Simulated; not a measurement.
A set of 12 reactions (ligand exchange), with CCSD(T)/CBS values in kJ/mol:

```tsv
reaction	ΔE
`C[B]([AlH2])[GeH3]` + `NC#CO` → `NC#C[O][GeH3]` + `C[BH][AlH2]`	-25.8
`O[SiH2][O][AlH2]` + H₂Se → `[AlH2][SeH]` + `O[SiH2]O`	32.7
`F[Si](F)(F)[SiH](Cl)Cl` + `OC(F)(F)F` → `FC(F)(F)O[SiH](Cl)Cl` + `F[SiH](F)F`	-116.8
`N#[C][In]([Cl])[Cl]` + `N=C=O` → `O=C=[N][In]([Cl])[Cl]` + `C#N`	-32.0
`CO[SiH2]C#C[SiH](C)OC` + `O[SiH2]S` → `CO[SiH2]S[SiH2]O` + `C#C[SiH](C)OC`	-39.1
`CO[SiH](N)Cl` + HCl → `N[SiH](Cl)Cl` + CH₃OH	10.7
`[SiH3]N[SiH2]S` + `[SH][SnH3]` → `[SiH3][S][SnH3]` + `N[SiH2]S`	-7.0
`C/C=C\[NH][AlH2]` + `CNC` → `C[N](C)[AlH2]` + `C/C=C/N`	8.6
`CC(=O)O[SiH3]` + `O[Si](F)(Cl)O[SiH3]` → `F[Si](Cl)(O[SiH3])O[SiH3]` + `CC(=O)O`	-26.5
`CC(=O)O[SiH3]` + `[SiH3]C#CS` → `[SiH3]C#CS[SiH3]` + `CC(=O)O`	19.6
`CC#[C][SnH3]` + HBr → `[Br][SnH3]` + `C#CC`	-88.0
`BC(O)CC` + `SBS` → `BSBS` + `CCCO`	-71.0
```

Computed with an electronic-structure code on PBE0-D4/def2-TZVP structures; ΔE is electronic, products minus reactants. CCSD(T)/CBS is the MP2 limit (def2-TZVPP, def2-QZVPP) plus CCSD(T) − MP2 in def2-TZVPP, frozen cores. This one scheme is used for every species. Double bonds are as drawn, so ΔE can hold a change between cis and trans. Functionals use def2-TZVPP. B3LYP here is the variant with VWN-RPA as its local correlation; programs differ in this. def2 core potentials past Kr. For Br, Ge, In, Se, Sn outer-core shells are correlated without core-valence functions, which leaves a few kJ/mol of doubt a bond. Scalar relativity is left out up to krypton. One conformer a species, not always the lowest. Close contacts that the SMILES don't draw, and that count in the energies: O···B 1.67 Å in `BC(O)CC`.

**Question.** Give the mean, mean absolute and largest difference (level minus CCSD(T)/CBS, kJ/mol) for: PBE-D4, B3LYP-D4, B2PLYP, PBE, PBE0, B3LYP, HF/def2-TZVPP, MP2/def2-TZVPP, SCS-MP2/def2-TZVPP, HF/def2-QZVPP, MP2/def2-QZVPP, SCS-MP2/def2-QZVPP, HF/CBS(def2), MP2/CBS(def2). (Best estimate.)

**Answer.** Computed: 
```json
{"level": "PBE-D4", "mean": "1.7", "mean absolute": "9.2", "largest": "30.4"}
{"level": "B3LYP-D4", "mean": "1.1", "mean absolute": "3.4", "largest": "8.9"}
{"level": "B2PLYP", "mean": "1.0", "mean absolute": "3.3", "largest": "-10.9"}
{"level": "PBE", "mean": "2.0", "mean absolute": "9.2", "largest": "29.4"}
{"level": "PBE0", "mean": "0.5", "mean absolute": "6.6", "largest": "20.4"}
{"level": "B3LYP", "mean": "1.6", "mean absolute": "5.0", "largest": "13.7"}
{"level": "HF/def2-TZVPP", "mean": "-3.0", "mean absolute": "13.4", "largest": "-29.4"}
{"level": "MP2/def2-TZVPP", "mean": "0.2", "mean absolute": "3.7", "largest": "12.7"}
{"level": "SCS-MP2/def2-TZVPP", "mean": "1.0", "mean absolute": "5.5", "largest": "-16.3"}
{"level": "HF/def2-QZVPP", "mean": "-3.1", "mean absolute": "14.6", "largest": "-31.5"}
{"level": "MP2/def2-QZVPP", "mean": "-1.5", "mean absolute": "2.6", "largest": "-8.6"}
{"level": "SCS-MP2/def2-QZVPP", "mean": "-0.6", "mean absolute": "4.1", "largest": "-14.8"}
{"level": "HF/CBS(def2)", "mean": "-3.1", "mean absolute": "14.7", "largest": "-31.8"}
{"level": "MP2/CBS(def2)", "mean": "-2.6", "mean absolute": "2.8", "largest": "-7.2"}
```

The largest T1 diagnostic in the set is 0.018, for `N=C=O` (customary mark 0.02).

CCSD(T)/CBS is a level of theory with its own doubt, and the functionals carry their triple-zeta basis error, so these figures describe this set and don't rank the functionals.

Wall-clock times of runs on species here (2 to 21 atoms): PBE-D4/def2-TZVPP single point (46 runs), 0.25 to 12 s each on 2 to 4 threads, plus one NVIDIA H100 GPU for 7 of the runs; PBE0-D4/def2-TZVPP single point (46 runs), 0.2 to 11 s each on 2 to 4 threads, plus one NVIDIA H100 GPU for 7 of the runs; CCSD(T)/def2-QZVPP single point (8 runs), 0.95 s to 5.1 min each on 2 to 3 threads, plus one NVIDIA H100 GPU for 2 of the runs; MP2/def2-QZVPP single point (37 runs), 2.7 to 50 s each on 2 to 4 threads, plus one NVIDIA H100 GPU for 6 of the runs; CCSD(T)/def2-TZVPP single point (46 runs), 0.25 s to 4.6 min each on 2 to 4 threads, plus one NVIDIA H100 GPU for 9 of the runs; PBE0-D4/def2-TZVP vibrational analysis (34 runs), 1.5 s to 5.2 min each on 2 to 4 threads, plus one NVIDIA H100 GPU for 2 of the runs. They ran on various AMD EPYC, Arm Neoverse and Intel Xeon processors (where recorded). Some hosts and some GPUs were shared with other jobs. The program was a development build.
